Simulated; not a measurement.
Computed order of ionisation of titanium. At each step one electron was removed from each of the four highest sub-shells of the ion before, moves of one valence electron (up to charge 6) and the configuration listed by NIST were tried, and the lowest configuration was kept. Calculated with a radial shooting solver on a logarithmic mesh with Libxc functionals: Dirac Kohn-Sham, relativistic LDA (MacDonald-Vosko exchange, VWN5 correlation), spin-unpolarised, spherical densities, finite nucleus; Fermi nuclear charge, rms radius of each element as measured or else 0.836 A^(1/3) + 0.57 fm. Sub-shells are occupied by j as written (lower j first in brackets).

species,lowest configuration found,NIST configuration,margin to the next tried (eV),IE (eV),NIST IE (eV),kind
Ti,"[Ar] 3d(3/2: 2, 5/2: 0) 4s2",same,1.022,7.496,6.828,exp.
Ti+,"[Ar] 3d(3/2: 3, 5/2: 0)","[Ar] 3d(3/2: 2, 5/2: 0) 4s1 lies 0.022 eV higher",0.022,13.799,13.576,exp.
Ti2+,"[Ar] 3d(3/2: 2, 5/2: 0)",same,4.365,27.238,27.492,exp.
Ti3+,"[Ar] 3d(3/2: 1, 5/2: 0)",same,10.226,43.608,43.267,exp.
Ti4+,[Ar],same,36.603,99.487,99.30,exp.
Ti5+,"[Ne] 3s2 3p(1/2: 2, 3/2: 3)",same,0.796,120.84,119.53,semi-emp.
Ti6+,"[Ne] 3s2 3p(1/2: 2, 3/2: 2)",same,0.851,143.17,140.7,semi-emp.
Ti7+,"[Ne] 3s2 3p(1/2: 2, 3/2: 1)",same,0.909,166.41,170.5,semi-emp.
Ti8+,"[Ne] 3s2 3p(1/2: 2, 3/2: 0)",same,0.968,191.48,192.1,semi-emp.
Ti9+,"[Ne] 3s2 3p(1/2: 1, 3/2: 0)",same,24.751,216.36,215.9,exp.
Ti10+,[Ne] 3s2,same,24.766,266.40,265.1,semi-emp.
Ti11+,[Ne] 3s1,same,449.04,291.02,291.50,semi-emp.
Ti12+,[Ne],same,460.34,788.28,787.67,exp.
Ti13+,"[He] 2s2 2p(1/2: 2, 3/2: 3)",same,6.286,867.81,864,semi-emp.

Reference values: NIST Atomic Spectra Database (exp. = measured, semi-emp. = semi-empirical, theory = theoretical value adopted there). Spin polarisation and multiplet splitting are left out, so open shells lie too high by an amount that depends on their filling.

Beside tabulated values, note that spin-unpolarised runs miss the spin-polarisation part of the exchange energy of open shells.

Run times: 15 timed runs behind this took 0.03 to 2.8 s of wall time each (median 0.05 s), on one thread (processor not recorded).
